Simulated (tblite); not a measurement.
Parent: `[F:1][CH2:2][C@H:3]1[CH2:4][NH:5][SiH2:6][NH:7]1` with F1–C2–C3–C4 65°, C2–C3–C4–N5 155°, C3–C4–N5–Si6 -29°, C4–N5–Si6–N7 13°, N5–Si6–N7–C3 10°, C3H9FN2Si.

Structures optimised with GFN2-xTB, isolated species. One conformer each, not checked by frequencies here.

```csv
coordinate of the parent,value
F1–C2,1.373 Å
C2–C3,1.528 Å
C3–C4,1.533 Å
C4–N5,1.445 Å
N5–Si6,1.719 Å
Si6–N7,1.725 Å
C3–N7,1.444 Å
F1–C2–C3,110.5°
C2–C3–C4,111.9°
C2–C3–N7,109.9°
C4–C3–N7,106.1°
C3–C4–N5,106.1°
C4–N5–Si6,112.1°
N5–Si6–N7,92.1°
C3–N7–Si6,112.4°
```

Q: How does the shared frame change in `[CH3:1][CH2:2][Si@@H:3]1[NH:4][CH2:5][C@H:6]([CH2:7][F:8])[NH:9]1` with C1–C2–Si3–N4 -178°, C5–C6–C7–F8 63°, C2–Si3–N4–C5 -115°, Si3–N4–C5–C6 -21°, N4–C5–C6–C7 156°, C5–C6–N9–Si3 -35°, C5H13FN2Si? Atoms pair as F1 = F8, C2 = C7, C3 = C6, C4 = C5, N5 = N4, Si6 = Si3, N7 = N9 (parent first).

A: 
```tsv
parent	relative	value in the relative	change
F1–C2	F8–C7	1.373 Å	0.000
C2–C3	C7–C6	1.526 Å	-0.002
C3–C4	C6–C5	1.532 Å	-0.001
C4–N5	C5–N4	1.444 Å	-0.001
N5–Si6	N4–Si3	1.719 Å	0.000
Si6–N7	Si3–N9	1.727 Å	+0.002
C3–N7	C6–N9	1.444 Å	0.000
F1–C2–C3	F8–C7–C6	110.6°	+0.1
C2–C3–C4	C7–C6–C5	112.1°	+0.2
C2–C3–N7	C7–C6–N9	110.1°	+0.2
C4–C3–N7	C5–C6–N9	106.0°	-0.1
C3–C4–N5	C6–C5–N4	106.6°	+0.5
C4–N5–Si6	C5–N4–Si3	112.4°	+0.3
N5–Si6–N7	N4–Si3–N9	92.5°	+0.4
C3–N7–Si6	C6–N9–Si3	109.9°	-2.5
```

No shared bond changes by more than 0.004 Å. Bonds of the relative outside the shared frame: C1–C2 1.523, C2–Si3 1.895 Å. Point group C1 → C1.

Q: How does the shared frame change in `[F:1][CH2:2][C@@H:3]1[CH2:4][NH:5][Si@H:6]([CH:7]([F:8])[F:9])[NH:10]1` with F1–C2–C3–C4 178°, N5–Si6–C7–F8 -163°, C2–C3–C4–N5 -87°, C3–C4–N5–Si6 -37°, C4–N5–Si6–C7 145°, N5–Si6–N10–C3 -3°, C4H9F3N2Si? Atoms pair as F1 = F1, C2 = C2, C3 = C3, C4 = C4, N5 = N5, Si6 = Si6, N7 = N10 (parent first).

A: 
```
   parent    relative  value in the relative  change
    F1–C2       F1–C2                1.374 Å  +0.001
    C2–C3       C2–C3                1.532 Å  +0.004
    C3–C4       C3–C4                1.533 Å   0.000
    C4–N5       C4–N5                1.449 Å  +0.004
   N5–Si6      N5–Si6                1.719 Å   0.000
   Si6–N7     Si6–N10                1.709 Å  -0.016
    C3–N7      C3–N10                1.444 Å   0.000
 F1–C2–C3    F1–C2–C3                 109.9°    -0.6
 C2–C3–C4    C2–C3–C4                 110.4°    -1.5
 C2–C3–N7   C2–C3–N10                 111.2°    +1.3
 C4–C3–N7   C4–C3–N10                 106.3°    +0.2
 C3–C4–N5    C3–C4–N5                 106.2°    +0.1
C4–N5–Si6   C4–N5–Si6                 109.3°    -2.8
N5–Si6–N7  N5–Si6–N10                  92.6°    +0.5
C3–N7–Si6  C3–N10–Si6                 113.1°    +0.7
```

Of the parent's bonds, Si6–N7 changes most (-0.016 Å). Bonds of the relative outside the shared frame: Si6–C7 1.929, C7–F8 1.364, C7–F9 1.364 Å. Point group C1 → C1.

Q: How does the shared frame change in `[CH3:1][Si@@H:2]1[NH:3][CH2:4][C@@H:5]([CH2:6][F:7])[NH:8]1` with C4–C5–C6–F7 -170°, C1–Si2–N3–C4 -143°, Si2–N3–C4–C5 34°, N3–C4–C5–C6 -153°, C4–C5–N8–Si2 19°, C4H11FN2Si? Atoms pair as F1 = F7, C2 = C6, C3 = C5, C4 = C4, N5 = N3, Si6 = Si2, N7 = N8 (parent first).

A: 
```json
{"parent": "F1–C2", "relative": "F7–C6", "value in the relative": "1.375 Å", "change": "+0.002"}
{"parent": "C2–C3", "relative": "C6–C5", "value in the relative": "1.527 Å", "change": "-0.001"}
{"parent": "C3–C4", "relative": "C5–C4", "value in the relative": "1.533 Å", "change": "0.000"}
{"parent": "C4–N5", "relative": "C4–N3", "value in the relative": "1.443 Å", "change": "-0.002"}
{"parent": "N5–Si6", "relative": "N3–Si2", "value in the relative": "1.726 Å", "change": "+0.007"}
{"parent": "Si6–N7", "relative": "Si2–N8", "value in the relative": "1.717 Å", "change": "-0.008"}
{"parent": "C3–N7", "relative": "C5–N8", "value in the relative": "1.442 Å", "change": "-0.002"}
{"parent": "F1–C2–C3", "relative": "F7–C6–C5", "value in the relative": "110.3°", "change": "-0.2"}
{"parent": "C2–C3–C4", "relative": "C6–C5–C4", "value in the relative": "111.0°", "change": "-0.9"}
{"parent": "C2–C3–N7", "relative": "C6–C5–N8", "value in the relative": "110.9°", "change": "+1.0"}
{"parent": "C4–C3–N7", "relative": "C4–C5–N8", "value in the relative": "106.4°", "change": "+0.3"}
{"parent": "C3–C4–N5", "relative": "C5–C4–N3", "value in the relative": "106.4°", "change": "+0.3"}
{"parent": "C4–N5–Si6", "relative": "C4–N3–Si2", "value in the relative": "110.6°", "change": "-1.5"}
{"parent": "N5–Si6–N7", "relative": "N3–Si2–N8", "value in the relative": "91.8°", "change": "-0.3"}
{"parent": "C3–N7–Si6", "relative": "C5–N8–Si2", "value in the relative": "113.6°", "change": "+1.2"}
```

Of the parent's bonds, N5–Si6 and Si6–N7 change most and about equally (-0.008 to +0.007 Å). Bonds of the relative outside the shared frame: C1–Si2 1.890 Å. Point group C1 → C1.

The numbers are calculated, not measured.

Timing: 4 timed runs behind this (GFN2-xTB geometry optimisation; inputs of 16 to 22 atoms) needed 0.17 to 2.9 s of wall time each, on one thread of various Arm Neoverse and Intel Xeon processors. The hosts were shared, so the times are rough.
